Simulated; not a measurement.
Abridged output of a molecular run:

```
Functional definition: HF
806 factors; integrals over basis functions are off by at most 1.3e-3 eV
mean field evaluation 1: about -18234.2073 eV, gradient 3.7e1 eV
mean field evaluation 2: about -18234.2289 eV, gradient 3.7e1 eV
mean field evaluation 4: about -18237.5557 eV, gradient 2.8e0 eV
mean field evaluation 8: about -18237.6071 eV, gradient 2.7e-1 eV
mean field -18237.60772271 eV, -670.2197219150 hartree, gradient 5.3e-7 eV, S^2 0.000000; 0 other end points of the search recorded, 0 dependent functions left out
12 core orbitals not correlated: weight in the atoms' cores, before any rotation towards them, 1.000 or more for the frozen orbitals, at most 0.000 for the correlated occupied ones
reference -18237.60772271 eV, -670.2197219150 hartree; 11, 11 occupied and 61, 61 virtual orbitals, 806 factors
second order -13.11068511 eV of doubles, -0.00000000 eV of singles
cycle   1  -13.66882643 eV  change   -5.6e-1 eV  update   9.6e-2
cycle   2  -14.03715781 eV  change   -3.7e-1 eV  update   3.1e-2
cycle   3  -14.13776227 eV  change   -1.0e-1 eV  update   1.7e-2
cycle   4  -14.13622314 eV  change    1.5e-3 eV  update   4.0e-3
cycle   5  -14.13400758 eV  change    2.2e-3 eV  update   1.7e-3
cycle   6  -14.13405658 eV  change   -4.9e-5 eV  update   6.1e-4
cycle   7  -14.13399597 eV  change    6.1e-5 eV  update   2.6e-4
cycle   8  -14.13397853 eV  change    1.7e-5 eV  update   1.1e-4
cycle   9  -14.13401331 eV  change   -3.5e-5 eV  update   5.1e-5
cycle  10  -14.13401344 eV  change   -1.3e-7 eV  update   2.0e-5
perturbative correction -0.37851604 eV, -0.0139102079 hartree
Total energy: -18252.12025219 eV, -670.7530475365 hartree
```

Its atoms:

Z-matrix (Å, degrees):
```
C
Al 1 1.927
Si 1 1.948 2 73.3
H 1 1.101 2 106.3 3 -105.1
H 1 1.089 2 134.4 3 116.0
F 2 1.644 1 141.9 3 -178.5
H 3 1.489 1 118.5 2 -125.8
H 3 1.489 1 111.5 2 106.6
```

Question: Which basis set was used?
A. cc-pV(Q+d)Z
B. def2-SVPD
C. def2-SVP
D. def2-QZVPP

Answer: C. It gives 84 functions.

Question: Write the keys of the input that set method, charge and spin (a neutral closed shell needs none for the last two).

Answer: 
```yaml
correlation: {method: ccsd_t}
```

Wall-clock time of a run on this molecule (8 atoms): CCSD(T)/def2-SVP single point, 1.2 s. It ran on 2 threads of Intel Xeon 6975P-C. The host was shared, so the time is rough. The program was a development build.
